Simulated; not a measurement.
Correlation energies from several functionals, in hartree. Species: Rn3+ [Hg] 6p3; Tl2+ [Xe] 4f14 5d10 6s1. All-electron calculation, non-relativistic Kohn-Sham, PBE, spin-polarised, spherical densities, point nucleus. Program: a radial shooting solver on a logarithmic mesh with Libxc functionals. Every spin shell is full or empty, so the densities are truly spherical. Functionals are evaluated on that one density, not self-consistently.

functional     Rn3+     Tl2+
PW92        -8.8252  -8.3462
PZ          -8.8319  -8.3526
Chachiyo    -8.7311  -8.2560
LYP         -4.5516  -4.3363
P86         -5.8388  -5.5163
SCAN        -5.2229  -4.9392
r2SCAN      -5.2417  -4.9532
Tao-Mo      -5.0832  -4.8075

Run times: of two timed runs behind this, the shorter needed 0.24 s of wall time and the longer 0.27 s, on one thread (processor not recorded).
